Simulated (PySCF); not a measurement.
A survey of 19F NMR shifts

Calculated, not measured (PySCF 2.14): shieldings: GIAO PBE0/pcSseg-1, structure optimised with GFN2-xTB. Non-relativistic Hamiltonian, one conformer, gas phase, averaged over atoms made equivalent by symmetry, fast rotation or ring inversion.

Shieldings were converted by a linear fit to measured shifts: 19F: δ = 146.13 − 0.903σ +14.6 on sp3 carbon (rms 6.0 ppm, 223 shifts, 7.0 ppm with the 5 outliers that the fit left out vs CFCl3, solution or neat liquid). Occasional misses reach two or three times the rms, and more in compound classes unlike the fitted ones.

(1) Give the 19F shifts of `CP(C)C(F)=C(F)F`, `C#C[C@@H]1C[SiH2][C@@H]1F`, `FCC1=C[SiH2]C=C1`, `C#CC[Si@@H]1C[C@H]1F`.

(2) Match the shifts -195.1, -212.7, -231.4 ppm to `FCC1=NC1`, `C#C[C@@H]1C[SiH2][C@@H]1F`, `FCC1=CC=C[SiH2]1`.

Answers

(1) 
```tsv
compound	environment	δ (ppm)
[CH3:1][P:2]([CH3:3])[C:4]([F:5])=[C:6]([F:7])[F:8]	F7: vinylic fluorine	-89.1
[CH3:1][P:2]([CH3:3])[C:4]([F:5])=[C:6]([F:7])[F:8]	F8: vinylic fluorine	-110.2
[CH3:1][P:2]([CH3:3])[C:4]([F:5])=[C:6]([F:7])[F:8]	F5: vinylic fluorine	-202.0
C#C[C@@H]1C[SiH2][C@@H]1F	fluorine on an sp3 carbon	-195.1
FCC1=C[SiH2]C=C1	fluorine on an sp3 carbon	-225.6
C#CC[Si@@H]1C[C@H]1F	fluorine on an sp3 carbon	-223.6
```

(2) -195.1: C#C[C@@H]1C[SiH2][C@@H]1F (fluorine on an sp3 carbon); -212.7: FCC1=CC=C[SiH2]1 (fluorine on an sp3 carbon); -231.4: FCC1=NC1 (fluorine on an sp3 carbon).

Cost: 7 timed runs behind this (PBE0/pcSseg-1 NMR shielding; inputs of 9 to 14 atoms) took 10 to 43 s of wall time each (median 30 s), on one thread of various Arm Neoverse processors (where recorded). Some hosts were shared with other jobs.
